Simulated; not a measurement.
The fermium ion Fm2+, 98 electrons, occupied as [Rn] 5f11 7s1 (not the ground configuration). Method: Dirac Kohn-Sham, LDA (Slater exchange, Perdew-Wang correlation), spin-unpolarised, spherical densities, finite nucleus; open shells are shared between the two j in proportion to 2j + 1; Fermi nuclear charge, rms radius 5.89 fm (estimated from 0.836 A^(1/3) + 0.57 fm); computed with a radial shooting solver on a logarithmic mesh with Libxc functionals.

Spin-orbit splittings of the eigenvalues, e(l+1/2) - e(l-1/2), with zeta = 2 splitting/(2l+1) and mean radii in bohr:

shell  occ.  splitting (eV)  zeta (eV)  <r> j=l-1/2  <r> j=l+1/2
2p        6            5840       3893      0.03952      0.05090
3p        6            1375      916.4       0.1209       0.1412
3d       10           264.4      105.7       0.1211       0.1270
4p        6           373.4      248.9       0.2761       0.3150
4d       10           66.32      26.53       0.3085       0.3197
4f       14           18.43      5.265       0.3023       0.3076
5p        6           97.42      64.95       0.5835       0.6653
5d       10           14.43      5.774       0.7266       0.7545
5f       11           2.083     0.5952        1.054        1.088
6p        6           15.63      10.42        1.375        1.635

Run time: the calculation behind this took 0.21 s of wall time on one thread (processor not recorded).
